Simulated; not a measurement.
trans-NiH2(CO)2 (C2H2NiO2), relaxed as a singlet with RKS PBE0-D4/def2-SVP, starting from the GFN2-xTB geometry. Force threshold 0.02 eV/Å.

Another isomer (singlet) lies 0.69 eV lower at PBE0-D4/def2-TZVP; other spin states weren't run for this one.

Start:

Cartesian coordinates in Å:
```
C -1.5058 0.1955 0.7653
C 1.5059 -0.1957 -0.7643
Ni 0.0025 -0.0058 0.0061
O -2.5117 0.3336 1.2638
O 2.5038 -0.3154 -1.2833
H 0.4580 1.2774 0.5737
H -0.4528 -1.2895 -0.5614
```

```
step  energy (eV)  largest force component (eV/Å)  SCF passes
   1  -47219.8718                           0.862          29
   2  -47219.9363                           0.909          35
   3  -47219.9632                           0.128          35
   4  -47219.9636                           0.008          29
```

Force components are those of the run's own axes.

End:

| atom | x (Å) | y (Å) | z (Å) |
| --- | --- | --- | --- |
| C1 | -1.557 | 0.202 | 0.790 |
| C2 | 1.556 | -0.202 | -0.790 |
| Ni3 | 0.002 | -0.004 | 0.005 |
| O4 | -2.565 | 0.338 | 1.294 |
| O5 | 2.559 | -0.326 | -1.308 |
| H6 | 0.464 | 1.298 | 0.580 |
| H7 | -0.460 | -1.306 | -0.571 |

By distances, no bond broke or formed. The bond that changes most is C2–Ni3, from 1.70 to 1.76 Å (atoms count from 1).

No frequencies were taken in this run, so the end may be a saddle point.

It took 13 s on 2 threads of Arm Neoverse V1 on a shared host.
